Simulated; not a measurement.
`BO[SiH2]C` + H–F → `C[SiH2]F` + `BO`  (ligand exchange at the Si–O bond)

Calculated with an electronic-structure code (gas phase, PBE0-D4/def2-TZVP geometries, no zero-point term in ΔE). CCSD(T)/CBS adds triple-zeta CCSD(T) − MP2 to the extrapolated MP2 energy (def2 sets, frozen cores). This one scheme is used for every species. DFT in def2-TZVPP. Each species was taken in one conformer, which may not be the lowest.

Question: Is it downhill or uphill in electronic energy at CCSD(T)/CBS, and by how much? (An estimate is asked.)

Answer: the program gave: Downhill: ΔE = -0.47 eV.

Question: What do these levels give: CAM-B3LYP-D4, BHLYP, CCSD/def2-SVP, SCS-MP2/def2-TZVPP, SCS-MP2/def2-QZVPP, CCSD/CBS(def2)? (An estimate is asked.)

Answer: Computed: CAM-B3LYP-D4 -0.54, BHLYP -0.56, CCSD/def2-SVP -0.57, SCS-MP2/def2-TZVPP -0.50, SCS-MP2/def2-QZVPP -0.49, CCSD/CBS(def2) -0.48 eV.

Question: What do rigid-rotor, harmonic-oscillator terms from PBE0-D4/def2-TZVP frequencies (298.15 K, 1 bar) make of the CCSD(T)/CBS value? (Estimate.)

Answer: The calculation gave: ΔZPE = +0.07 eV, ΔH = -0.44 eV, ΔS = 12 J/(mol·K), ΔG = -0.47 eV.

Largest T1 diagnostic among the species: 0.014.

In def2-TZVPP, CCSD(T) changes the Hartree–Fock value by +0.08 eV (the triples alone add +0.01 eV) and MP2 changes it by +0.09 eV. From BLYP to BHLYP (50 % exact exchange), in def2-TZVPP and without D4, ΔE moves by +0.05 eV.

Wall-clock times of runs on species here (2 to 11 atoms): CCSD(T)/def2-SVP single point (4 runs), 0.15 to 1.8 s each; B3LYP-D4/def2-TZVPP single point (4 runs), 0.25 to 2.5 s each; PBE0-D4/def2-TZVP relaxation (4 runs), 0.76 to 19 s each; PBE0-D4/def2-TZVP vibrational analysis (4 runs), 1.2 to 63 s each. They ran on 2 threads of AMD EPYC 7R13 or AMD EPYC 9R45 (where recorded). Some hosts were shared with other jobs. The program was a development build.
